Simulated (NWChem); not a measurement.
Species: AlH₄OCl; SMILES of its parts O.[AlH2][Cl]

```xyz
7

Al     0.8383    -0.5079    -0.0063
H      1.5746    -0.8608    -1.3631
H      1.3565    -0.9988     1.4174
Cl    -0.2315     1.3775    -0.0027
O     -0.9035    -1.5125    -0.0677
H     -1.5695    -0.8031    -0.0957
H     -1.0957    -2.0516     0.7121
```
Atoms are numbered in this order, from 1.

Results from NWChem. Pople sets run with spherical d functions. Structure relaxed at the PBE0/def2-SVP level. Level MN15/6-31G*: energy and gradient on several grids; changes count from the extra-fine grid, which is no exact limit either.

```
grid     size of the energy change (μHa)  largest change of a gradient component (μHa/bohr)  time, medium = 1 (rough)
-------  -------------------------------  -------------------------------------------------  ------------------------
xcoarse                            20000                                               2000                   about 1
coarse                               300                                                300                   about 1
medium                                10                                                 70                   about 1
fine                                < 10                                               < 30                   about 1
xfine                               < 10                                               < 30                         2
```
